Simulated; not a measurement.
A set of 12 reactions (redistribution), with CCSD(T)/CBS values in kJ/mol:

```csv
reaction,ΔE
`CB[SiH](F)F` + `C[SiH2]S[SiH2]F` → `CBS[SiH2]C` + `F[SiH2][SiH](F)F`,-20.6
`FB([SiH3])[SeH]` + `[OH][SnH2][SH]` → `[SH][SnH2][SeH]` + `OB(F)[SiH3]`,-128.0
`C[O][In]([F])[F]` + `C[S][AlH2]` → `C[S][In]([F])[F]` + `C[O][AlH2]`,-97.8
`[CH3][SnH]([OH])[F]` + `C=C[SiH](O)O` → `C=[CH][SnH]([CH3])[F]` + `O[SiH](O)O`,-68.2
`BB[SiH3]` + `[CH3][AlH][O][SiH2][SiH3]` → `[SiH3]B[SiH2][SiH3]` + `B[O][AlH][CH3]`,-28.4
`O[SiH2][AsH2]` + `O=[C]([SiH3])[GeH2][F]` → `O=C([SiH3])[AsH2]` + `O[SiH2][GeH2][F]`,15.4
`O[SiH2]P[SiH3]` + `O=C1C[SiH]1[SiH3]` → `O=C1C[SiH]1[SiH2]O` + `[SiH3]P[SiH3]`,11.0
`O[SiH2]C[SiH](O)F` + `NB1C=N1` → `O[SiH](F)C[SiH3]` + `NB1N=C1O`,124.7
`[CH3][Ge]([CH3])([CH3])[CH3]` + `O[Si](O)(O)O` → `[CH3][GeH]([CH3])[CH3]` + `CO[Si](O)(O)O`,99.3
`[F][Ge]([Cl])([Cl])[I]` + `[OH][Zr]([OH])([F])[SH]` → `[F][Ge]([SH])([Cl])[Cl]` + `[OH][Zr]([OH])([F])[I]`,-35.9
`C[SiH2]BCCl` + `S[SiH2][GaH2]` → `S[SiH2]BCCl` + `C[SiH2][GaH2]`,-6.1
`C[O][InH][Br]` + `F[Si]Cl` → `C[O][InH][Cl]` + `F[Si]Br`,22.4
```

Program: an electronic-structure code. Geometries: PBE0-D4/def2-TZVP. ΔE: electronic, gas phase. CBS: MP2 limit from def2 TZ/QZ plus the TZ coupled-cluster correction, frozen cores. This one scheme is used for every species. DFT in def2-TZVPP. Elements past krypton have def2 core potentials. For As, Br, Ga, Ge, I, In, Se, Sn, Zr outer-core shells are correlated without core-valence functions, which leaves a few kJ/mol of doubt a bond. Scalar relativity is left out up to krypton. One conformer a species, not always the lowest. Close contacts that the SMILES don't draw, and that count in the energies: Cl···B 2.17 Å in `C[SiH2]BCCl`; Cl···B 2.14 Å in `S[SiH2]BCCl`.

**Question.** Give the mean, mean absolute and largest difference (level minus CCSD(T)/CBS, kJ/mol) for: PBE-D4, r2SCAN-D4, PBE0-D4, ωB97X-V, ωB97M-V, PBE, PBE0, HF/def2-TZVPP, SCS-MP2/def2-TZVPP, CCSD/def2-TZVPP, HF/def2-QZVPP, MP2/def2-QZVPP, MP2/CBS(def2), CCSD/CBS(def2). (Estimate.)

**Answer.** The program gave:
```csv
level,mean,mean absolute,largest
PBE-D4,-3.0,7.3,-27.1
r2SCAN-D4,-1.9,3.7,-14.6
PBE0-D4,-3.3,4.1,-19.2
ωB97X-V,-1.2,2.9,-11.1
ωB97M-V,-1.3,2.7,-6.5
PBE,-3.6,7.8,-30.2
PBE0,-3.8,4.6,-21.8
HF/def2-TZVPP,-3.6,8.4,-19.2
SCS-MP2/def2-TZVPP,-0.7,1.6,-4.8
CCSD/def2-TZVPP,-1.3,2.0,-4.7
HF/def2-QZVPP,-3.4,8.5,-19.1
MP2/def2-QZVPP,0.3,2.0,7.8
MP2/CBS(def2),0.7,2.1,8.1
CCSD/CBS(def2),0.0,1.8,-3.7
```

The largest T1 diagnostic in the set is 0.017, for `C[O][In]([F])[F]` (customary mark 0.02).

CCSD(T)/CBS is a level of theory with its own doubt, and the functionals carry their triple-zeta basis error, so these figures describe this set and don't rank the functionals.

Wall-clock times of runs on species here (3 to 17 atoms): PBE-D4/def2-TZVPP single point (48 runs), 0.81 to 4.8 s each on 2 to 4 threads, plus one NVIDIA H100 GPU for 2 of the runs; B97M-V/def2-TZVPP single point (34 runs), 2.1 to 16 s each on 2 to 4 threads, plus one NVIDIA H100 GPU for one of the runs; CCSD(T)/def2-QZVPP single point (3 runs), 2.8 to 34 s each on 2 to 4 threads, plus one NVIDIA H100 GPU for 2 of the runs; PBE0-D4/def2-TZVP vibrational analysis (33 runs), 9.5 s to 4.5 min each on 2 to 4 threads, plus one NVIDIA H100 GPU for one of the runs. They ran on various AMD EPYC, Arm Neoverse and Intel Xeon processors (where recorded). Some hosts and some GPUs were shared, so the times are rough. The program was a development build.
